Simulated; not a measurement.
All-electron atom: the germanium ion Ge3+ in [Ar] 3d10 4f1 (not the ground configuration). Calculated with a radial shooting solver on a logarithmic mesh with Libxc functionals: Dirac Kohn-Sham, LDA (Slater exchange, Perdew-Zunger correlation), spin-unpolarised, spherical densities, point nucleus; open shells fill j = l - 1/2 first.

Unscreened Slater integrals over Kohn-Sham orbitals (eV). Large and small components are both included. Empty in this configuration: 4s1/2.

| integral | value |
|---|---|
| F0(4f5/2,4f5/2) | 5.6228 |
| F2(4f5/2,4f5/2) | 3.0944 |
| F4(4f5/2,4f5/2) | 2.0543 |
| F0(4f5/2,3d5/2) | 7.0793 |
| F2(4f5/2,3d5/2) | 0.48410 |
| F4(4f5/2,3d5/2) | 0.11808 |
| G1(4f5/2,3d5/2) | 0.11037 |
| G3(4f5/2,3d5/2) | 0.062272 |
| G5(4f5/2,3d5/2) | 0.042410 |
| F0(4f5/2,3d3/2) | 7.0794 |
| F2(4f5/2,3d3/2) | 0.47854 |
| G1(4f5/2,3d3/2) | 0.10784 |
| G3(4f5/2,3d3/2) | 0.060830 |
| F0(4f5/2,3p3/2) | 7.0828 |
| F2(4f5/2,3p3/2) | 0.38278 |
| G2(4f5/2,3p3/2) | 0.033837 |
| G4(4f5/2,3p3/2) | 0.021651 |
| F0(4f5/2,4s1/2) | 6.9653 |
| G3(4f5/2,4s1/2) | 0.86131 |
| F0(3d5/2,3d5/2) | 34.900 |
| F2(3d5/2,3d5/2) | 16.339 |
| F4(3d5/2,3d5/2) | 10.201 |
| F0(3d5/2,3d3/2) | 35.011 |
| F2(3d5/2,3d3/2) | 16.388 |
| G2(3d5/2,3d3/2) | 16.364 |
| G4(3d5/2,3d3/2) | 10.217 |
| F0(3d5/2,3p3/2) | 36.172 |
| F2(3d5/2,3p3/2) | 17.174 |
| G1(3d5/2,3p3/2) | 21.031 |
| G3(3d5/2,3p3/2) | 12.869 |
| F0(3d5/2,4s1/2) | 17.285 |
| G2(3d5/2,4s1/2) | 1.8633 |
| F0(3d3/2,3d3/2) | 35.124 |
| F2(3d3/2,3d3/2) | 16.439 |
| F0(3d3/2,3p3/2) | 36.288 |
| F2(3d3/2,3p3/2) | 17.221 |
| G1(3d3/2,3p3/2) | 21.062 |
| G3(3d3/2,3p3/2) | 12.891 |
| F0(3d3/2,4s1/2) | 17.299 |
| G2(3d3/2,4s1/2) | 1.8415 |
| F0(3p3/2,3p3/2) | 37.841 |
| F2(3p3/2,3p3/2) | 18.888 |
| F0(3p3/2,4s1/2) | 17.491 |
| G1(3p3/2,4s1/2) | 1.2841 |
| F0(4s1/2,4s1/2) | 13.732 |

Timing: the calculation behind this took 0.16 s of wall time on one thread of Arm Neoverse N1. The host was shared, so the time is rough.
